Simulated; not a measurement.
[closo-1-(CN)B5H4]2- (CH₄B₅N²⁻), relaxed as a singlet with RKS PBE0-D4/def2-SVPD, starting from the GFN2-xTB geometry. Force threshold 0.02 eV/Å.

A multiply charged anion in the gas phase is held together partly by the finite basis. The highest occupied level of the charge -2 singlet lies above zero (up to 3.30 eV). The electron is either unbound and held by the finite basis, or the level is raised by self-interaction error.

Start:

```xyz
11

B    -0.090   -0.970    0.570
B     0.661   -0.161   -0.900
B     0.351    0.622    0.522
B    -0.644   -1.143   -0.959
B    -1.024    0.322   -0.345
C     0.934    1.661    1.391
N     1.404    2.501    2.091
H    -0.014   -1.795    1.517
H     1.628   -0.024   -1.694
H    -1.151   -2.044   -1.714
H    -2.054    1.033   -0.480
```

| step | energy (eV) | largest force component (eV/Å) | SCF passes |
| --- | --- | --- | --- |
| 1 | -5960.0386 | 2.007 | 18 |
| 2 | -5960.2249 | 0.721 | 21 |
| 3 | -5960.2463 | 0.044 | 23 |
| 4 | -5960.2465 | 0.008 | 24 |

Force components are those of the run's own axes.

End:

```xyz
11

B    -0.0960   -0.9737    0.5556
B     0.6489   -0.1706   -0.9033
B     0.3602    0.6399    0.5362
B    -0.6750   -1.1994   -1.0050
B    -1.0230    0.3087   -0.3523
C     0.9623    1.7103    1.4327
N     1.4279    2.5381    2.1260
H    -0.0179   -1.7696    1.4847
H     1.5939   -0.0316   -1.6717
H    -1.1578   -2.0577   -1.7235
H    -2.0235    1.0055   -0.4793
```

By distances, no bond broke or formed. The bond that changes most is B4–H10, from 1.28 to 1.22 Å (atoms count from 1).

No frequencies were taken in this run, so the end may be a saddle point.

It took 8.5 s on 4 threads of Arm Neoverse V2 on a shared host.
